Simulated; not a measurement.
Harmonic frequencies (cm⁻¹) at PBE0-D4/def2-TZVP from the program: 115, 123, 135, 164, 201, 228, 376, 408, 526, 531, 574, 598, 628, 702, 1018, 1202, 1414, 1422, 1548, 3025, 3106, 3131, 3568, 3668.

Each molecule was computed in one conformer, which needn't be the lowest.

Which molecule is it?
A. `[CH3][Ta]([NH2])(=[O])[Cl]`
B. `C[N]=[Ta]([F])([F])[F]`
C. `[NH2][Ta](=[O])([OH])[OH]`
D. `[CH3][Ta](=[NH])([Cl])[Cl]`

A.

Wall times of runs on species here: PBE0-D4/def2-TZVP vibrational analysis (4 runs), 1.9 to 3.3 min each. They ran on 4 threads of Arm Neoverse V2 (where recorded). Some shared hosts; development build.
